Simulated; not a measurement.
The gradient vanishes at this geometry of C2H8Si3 (point group Cs).

```xyz
13

C      2.4618    -0.0354     0.2874
Si     0.6541     0.0645    -0.1901
Si    -2.1565     0.0224    -0.2209
Si    -0.6122     0.5027    -1.8523
C     -0.7422    -0.2958     1.0180
H      2.5614    -0.3243     1.3357
H      2.9521     0.9301     0.1444
H      2.9828    -0.7725    -0.3277
H     -3.0543     1.1246     0.2291
H     -3.0128    -1.1833    -0.4110
H     -0.5011     0.8993    -3.2748
H     -0.7512    -1.3225     1.3936
H     -0.7820     0.3900     1.8686
```
Charge 0, spin multiplicity 1.

### Question
A frequency calculation with PBE0/def2-TZVP, restricted as run follows. What does it show?

### Answer
First-order saddle, 109i cm⁻¹. Vibrational wavenumbers (cm⁻¹): 109i, 41, 125, 178, 303, 309, 448, 503, 528, 601, 603, 653, 668, 733, 740, 753, 778, 843, 933, 958, 980, 1262, 1395, 1440, 1444, 2191, 2191, 2251, 3054, 3064, 3121, 3139, 3146. The lowest imaginary mode moves mainly H8, H7, H6. Stepping along it and relaxing lowers the energy by 2.84 kJ/mol: the bonds are kept (that point against this one: another conformation, C–Si–C–H torsions 60/63/180° against 0/63/120°), and the point group is then Cs (minimum).
